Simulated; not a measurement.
`[SiH3][CH2][AlH][S][SiH3]` and `[NH2][AlH][CH2][SiH3]` differ in one atom or group.

PBE0-D4/def2-TZVP geometries, multiplicity 1. Each molecule was computed in one conformer, which needn't be the lowest.

```csv
property,`[SiH3][CH2][AlH][S][SiH3]`
HOMO–LUMO gap (PBE0/def2-TZVPP) / eV,6.47
LUMO energy (B3LYP/def2-TZVPP) / eV,-1.42
size of the dipole moment (PBE/def2-TZVPP) / D,1.54
HOMO–LUMO gap (B3LYP/def2-TZVPP) / eV,6.04
LUMO energy (PBE0/def2-TZVPP) / eV,-1.25
size of the dipole moment (B3LYP/def2-TZVPP) / D,1.59
```

(1) What does the change do to each property? (Estimate.)

Answers

(1) Computed: 
```tsv
property	`[NH2][AlH][CH2][SiH3]`	shift
HOMO–LUMO gap (PBE0/def2-TZVPP) / eV	7.09	0.62
LUMO energy (B3LYP/def2-TZVPP) / eV	-0.60	0.82
size of the dipole moment (PBE/def2-TZVPP) / D	1.00	-0.54
HOMO–LUMO gap (B3LYP/def2-TZVPP) / eV	6.65	0.61
LUMO energy (PBE0/def2-TZVPP) / eV	-0.40	0.85
size of the dipole moment (B3LYP/def2-TZVPP) / D	0.95	-0.64
```

With PBE0 the HOMO rises by 0.22 eV and the LUMO rises by 0.85 eV, so the gap widens by about 0.63 eV. PBE moves the HOMO by 0.43 eV and ωB97M-V by -0.03 eV. The zero-point energy changes by -5.5 kJ/mol with -6 modes. Dipoles are sizes alone; their direction can turn.

B3LYP here is the variant with VWN-RPA as its local correlation; programs differ in this.

Positive LUMOs are unbound, so they and the gaps depend on the basis.

Wall times of runs on species here (12 to 14 atoms): PBE0-D4/def2-TZVPP single point (2 runs), 3.6 to 7.5 s each; B97M-V/def2-TZVPP single point (2 runs), 6 to 18 s each; PBE0-D4/def2-TZVP relaxation (2 runs), 65 s to 1.9 min each; PBE0-D4/def2-TZVP vibrational analysis (2 runs), 2.4 to 5.4 min each. They ran on 4 threads of Arm Neoverse V1 or virtual AMD Turin (where recorded). Some hosts were shared with other jobs. The program was a development build.
